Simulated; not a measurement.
Results of a calculation; reference values are marked as such.
Species: Hs VII. Configuration: [Rn] 5f14 6d2.

Level of theory: scalar-relativistic Kohn-Sham, PBE, spin-polarised, spherical densities, finite nucleus; open shells are filled with parallel spins first (spin-orbit coupling, left out, can overturn this in heavy ions); Fermi nuclear charge, rms radius 5.97 fm (estimated from 0.836 A^(1/3) + 0.57 fm) (a radial shooting solver on a logarithmic mesh with Libxc functionals).

Energy parts (Ry):
part                        energy
total                  -85034.9911
kinetic                109214.4496
electron-nucleus      -223094.3779
Hartree                 30112.8641
exchange-correlation    -1267.9269

Orbitals (lengths in bohr, moments of r in powers of bohr; <r^-3> diverges for s and p1/2):
orbital,occ.,eigenvalue (Ry),<r^4>,<r^-3>,<1/r>
1s down,1,-12803.35,7.843e-08,-,170.6
1s up,1,-12803.35,7.843e-08,-,170.6
2s up,1,-2564.418,9.793e-06,-,40.31
2s down,1,-2564.412,9.793e-06,-,40.31
2p up,3,-1977.242,0.00001107,97440,29.84
2p down,3,-1977.237,0.00001107,97440,29.84
3s up,1,-683.7688,0.0003466,-,14.50
3s down,1,-683.7669,0.0003466,-,14.50
3p up,3,-526.1788,0.0004873,25240,11.65
3p down,3,-526.1769,0.0004873,25240,11.65
3d up,5,-422.8043,0.0003890,2337,10.56
3d down,5,-422.8003,0.0003890,2337,10.56
4s up,1,-194.6726,0.006528,-,6.352
4s down,1,-194.6679,0.006528,-,6.352
4p up,3,-143.5879,0.01018,7201,5.269
4p down,3,-143.5838,0.01018,7201,5.269
4d up,5,-104.2058,0.01240,625.7,4.727
4d down,5,-104.2008,0.01240,625.7,4.727
4f up,7,-66.52007,0.01162,146.4,4.377
4f down,7,-66.51534,0.01162,146.4,4.377
5s up,1,-52.25529,0.09792,-,2.990
5s down,1,-52.24381,0.09793,-,2.990
5p up,3,-35.46166,0.1746,1990,2.478
5p down,3,-35.45187,0.1746,1990,2.477
5d up,5,-21.40449,0.3110,150.0,2.105
5d down,5,-21.39473,0.3101,150.1,2.105
6s up,1,-13.01640,1.865,-,1.327
6s down,1,-12.96073,1.835,-,1.333
6p up,3,-8.69127,4.352,376.4,1.039
6p down,3,-8.58782,4.285,383.3,1.046
5f up,7,-8.50292,0.9385,23.58,1.636
5f down,7,-8.47780,0.9159,23.73,1.641
6d up,2,-5.18822,13.32,20.01,0.7726
6d down,0,-5.05260,13.38,20.21,0.7742
7s up,0,-4.79628,34.35,-,0.6066
7s down,0,-4.67676,34.55,-,0.6030
7p up,0,-3.63113,75.93,91.87,0.4928
7p down,0,-3.52450,76.08,91.52,0.4925

The highest occupied level is 6d up at -70.589 eV. The density falls to 0.001 e/bohr^3 at r = 3.02 bohr. Summed over all electrons, <r^2> = 39.34 bohr^2, which gives a Langevin (diamagnetic) susceptibility term of -31.2 x 10^-6 cm^3/mol. For comparison, the ionisation energy in NIST's Atomic Spectra Database is 78.1 eV (semi-empirical). In exact Kohn-Sham theory the highest level is minus the ionisation energy, but local and semilocal functionals leave it too shallow, through self-interaction and a potential that decays too fast; potentials with the right tail come closer.

Time and hardware: the run behind this needed 0.66 s of wall time on one thread (processor not recorded).
